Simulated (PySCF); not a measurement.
A survey of 15N NMR shifts

Calculated, not measured (PySCF 2.14): PBE0/pcSseg-1 with gauge-including orbitals, geometry from GFN2-xTB. Relativity neglected, one computed conformer, isolated molecule, rapidly exchanging positions averaged.

Shieldings were converted by a linear fit to measured shifts: 15N (scatter 6.3 ppm rms vs CH3NO2, solution or neat liquid). Occasional misses reach two or three times the rms, and more in compound classes unlike the fitted ones.

(1) Give the 15N shifts of `O=COc1cc(O)ccn1`, `FC[C@H]1C[SiH2]N[SiH2]1`, `N[Si@@H](S)N([SiH3])[SiH3]`, `CN([SiH3])C[SiH2]c1ccco1`, `[SiH3]n1cpcn1`.

(2) Order these by 15N shift, lowest first.
A. CC[P@H](=O)CC#N
B. NC(=O)C(F)(F)F
C. CN[SiH2][Si]([SiH3])([SiH3])[SiH2]O

Answers

(1) 
| compound | environment | δ (ppm) |
| --- | --- | --- |
| O=COc1cc(O)ccn1 | pyridine-type ring nitrogen | -109.4 |
| FC[C@H]1C[SiH2]N[SiH2]1 | nitrogen bonded to 2 Si, H, in a 5-membered ring | -386.6 |
| [NH2:1][Si@@H:2]([SH:3])[N:4]([SiH3:5])[SiH3:6] | N1: nitrogen bonded to Si, 2 H | -361.6 |
| [NH2:1][Si@@H:2]([SH:3])[N:4]([SiH3:5])[SiH3:6] | N4: nitrogen bonded to 3 Si | -387.7 |
| CN([SiH3])C[SiH2]c1ccco1 | nitrogen bonded to 2 C, Si | -386.3 |
| [SiH3:1][n:2]1[cH:3][p:4][cH:5][n:6]1 | N6: pyridine-type nitrogen of an azole | -42.6 |
| [SiH3:1][n:2]1[cH:3][p:4][cH:5][n:6]1 | N2: pyrrole-type ring nitrogen | -170.3 |

(2) C (-381.3 ppm, nitrogen bonded to C, Si, H), B (-292.4 ppm, amide-type nitrogen), A (-111.6 ppm, nitrile nitrogen).

Run times: 8 timed runs behind this (PBE0/pcSseg-1 NMR shielding; inputs of 9 to 23 atoms) took 10 s to 3.1 min of wall time each (median 42 s), on one thread of various AMD EPYC, Arm Neoverse and Intel Xeon processors (where recorded). Some hosts were shared with other jobs.
